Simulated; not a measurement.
Q: Neutral oganesson, [Rn] 5f14 6d10 7s2 7p6. Calculated with a radial shooting solver on a logarithmic mesh with Libxc functionals: non-relativistic Kohn-Sham, PBE, spin-polarised, spherical densities, point nucleus. Every spin shell is full or empty, so the densities are truly spherical. Functionals are evaluated on that one density, not self-consistently. Rank these exchange functionals by their error against the exact value of the orbitals, and give that value: LDA, B88, PBE, PW91, OPTX, AM05, SOGGA, APBE, TPSS, SCAN, Tao-Mo.

A: Exact: -645.760 hartree. From best to worst, with 100 (|E| - |E exact|)/|E exact| (equal figures are ties): PW91 0.00, B88 +0.01, SCAN -0.09, APBE +0.14, PBE -0.36, TPSS -0.54, Tao-Mo -0.85, SOGGA -1.57, OPTX +2.29, AM05 -3.09, LDA -3.22.

Timing: the run behind this took 0.53 s on one thread (processor not recorded).
